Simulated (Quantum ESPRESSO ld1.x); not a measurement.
Cf IV, 95 electrons, occupied as [Rn] 5f8 6d1 (not the ground configuration). Calculated with ld1.x of Quantum ESPRESSO 7.5: Dirac Kohn-Sham, PBEsol, spin-unpolarised, spherical densities, point nucleus; open shells fill j = l - 1/2 first.

X-ray form factor f0, the Fourier transform of the density (f0(0) = 95):

| sin(theta)/lambda (1/angstrom) | f0 (electrons) |
|---|---|
| 0.05 | 94.064 |
| 0.1 | 91.442 |
| 0.15 | 87.604 |
| 0.2 | 83.104 |
| 0.25 | 78.415 |
| 0.3 | 73.860 |
| 0.4 | 65.746 |
| 0.5 | 59.086 |
| 0.6 | 53.582 |
| 0.8 | 44.906 |
| 1 | 38.358 |
| 1.25 | 32.086 |
| 1.5 | 27.074 |
| 2 | 19.687 |

Cost: the calculation behind this took 1.8 s of wall time on one thread (processor not recorded).
